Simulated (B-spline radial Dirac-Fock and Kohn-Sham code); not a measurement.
X-ray form factors of polonium in several charge states

Level of theory: configuration-average Dirac-Fock orbitals; an atomic code on a B-spline grid.

Configurations: Po²⁵⁺ [Kr] 4d10 4f13; Po²⁶⁺ [Kr] 4d10 4f12; Po²⁷⁺ [Kr] 4d10 4f11; Po²⁹⁺ [Kr] 4d10 4f9; Po³⁰⁺ [Kr] 4d10 4f8; Po³¹⁺ [Kr] 4d10 4f7. The first column is f₀ of Po²⁵⁺, the others are differences from it.

```
s (Å⁻¹)   Po²⁵⁺  Δ Po²⁶⁺  Δ Po²⁷⁺  Δ Po²⁹⁺  Δ Po³⁰⁺  Δ Po³¹⁺
      0  59.000   -1.000   -2.000   -4.000   -5.000   -6.000
   0.05  58.886   -0.995   -1.990   -3.980   -4.976   -5.971
    0.1  58.546   -0.979   -1.958   -3.921   -4.903   -5.886
   0.15  57.986   -0.953   -1.908   -3.824   -4.784   -5.747
    0.2  57.215   -0.917   -1.838   -3.691   -4.623   -5.557
   0.25  56.248   -0.873   -1.753   -3.527   -4.422   -5.321
    0.3  55.099   -0.822   -1.653   -3.336   -4.188   -5.045
   0.35  53.788   -0.766   -1.542   -3.122   -3.925   -4.736
    0.4  52.335   -0.705   -1.422   -2.891   -3.641   -4.401
   0.45  50.763   -0.641   -1.296   -2.647   -3.341   -4.047
    0.5  49.093   -0.575   -1.167   -2.396   -3.032   -3.681
    0.6  45.555   -0.446   -0.910   -1.894   -2.411   -2.944
    0.7  41.896   -0.325   -0.670   -1.418   -1.821   -2.240
    0.8  38.275   -0.220   -0.459   -0.996   -1.293   -1.608
    0.9  34.817   -0.133   -0.285   -0.642   -0.847   -1.070
      1  31.615   -0.067   -0.150   -0.362   -0.492   -0.638
    1.1  28.729   -0.020   -0.052   -0.154   -0.226   -0.311
    1.2  26.186   +0.011   +0.014   -0.011   -0.038   -0.077
    1.4  22.114   +0.038   +0.073   +0.131   +0.152   +0.168
    1.6  19.219   +0.039   +0.078   +0.155   +0.192   +0.227
```

Values without a named source are computed, but for edge energies of neutral atoms, which are taken from tables.
